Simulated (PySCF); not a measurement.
Removal energies of Md⁸³⁺ from EOM-IP-GCCSD

Reference: closed-shell Md⁸³⁺, [Ar]; one electron is removed. Calculated with PySCF 2.14, two-component X2C-1e with screened spin-orbit coupling, an uncontracted even-tempered set (17 s from 12 bohr⁻², ratio 2.6; 15 p from 16 bohr⁻², ratio 2.6; 5 d from 17 bohr⁻², ratio 2.8; 3 f from 240 bohr⁻², ratio 2.8); frozen [Ne]; the 58 highest virtual spinors dropped; of the others 54 kept and the rest restored at second order. No Breit or QED terms. Binding energies in eV.

```json
{"level": "3s1/2", "Koopmans": "14178.3", "second order": "14163.3", "EOM-CCSD": "14141.1"}
{"level": "3p1/2", "Koopmans": "13817.4", "second order": "13816.1", "EOM-CCSD": "13815.9"}
{"level": "3p3/2", "Koopmans": "12142.1", "second order": "12143.8", "EOM-CCSD": "12144.1"}
```

One-hole weights below 0.9, a sign of mixing with satellites: 3s1/2 (0.69).

For comparison, the ionisation energy of Md⁸³⁺ is 12130 ± 190 eV (theoretical estimate listed by NIST; NIST Atomic Spectra Database, ionization energies).
